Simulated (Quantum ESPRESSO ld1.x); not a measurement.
Results of a calculation; reference values are marked as such.
Question: These are the eigenvalues of the occupied orbitals of an atom or ion with whole-number occupations (eV). Code: ld1.x of Quantum ESPRESSO 7.5. Model: scalar-relativistic Kohn-Sham, LDA (Slater exchange, Perdew-Zunger correlation), spin-polarised, spherical densities, point nucleus.

1s up: -93228.7
1s down: -93228.6
2s up: -16835.7
2s down: -16835.7
2p up: -14364.0
2p down: -14364.0
3s up: -4093.52
3s down: -4093.47
3p up: -3390.17
3p down: -3390.12
3d up: -2694.65
3d down: -2694.60
4s up: -959.172
4s down: -959.098
4p up: -728.786
4p down: -728.706
4d up: -469.109
4d down: -469.020
4f up: -183.835
4f down: -183.739
5s up: -182.479
5s down: -182.282
5p up: -116.623
5p down: -116.372
5d up: -43.6740
5d down: -43.1153
6s up: -27.0021
6p up: -14.5793
6p down: -13.0079

Which element is it, and in what charge state? The configuration may be excited. Open shells, if any, are filled with parallel spins first.

Answer: Z = 84, polonium, charge +1: Po+ in [Xe] 4f14 5d10 6s1 6p4. The list shows which subshells hold electrons but not how many an open one holds; the 1s level, -3426.1 hartree, gives Z - s = 82.8 by -(Z - s)^2/2, which with screening and relativity narrows Z to a few neighbours, and the depths of the outer levels then fix element, charge and occupations together.

Cost: the run behind this took 1.6 s of wall time on one thread (processor not recorded).
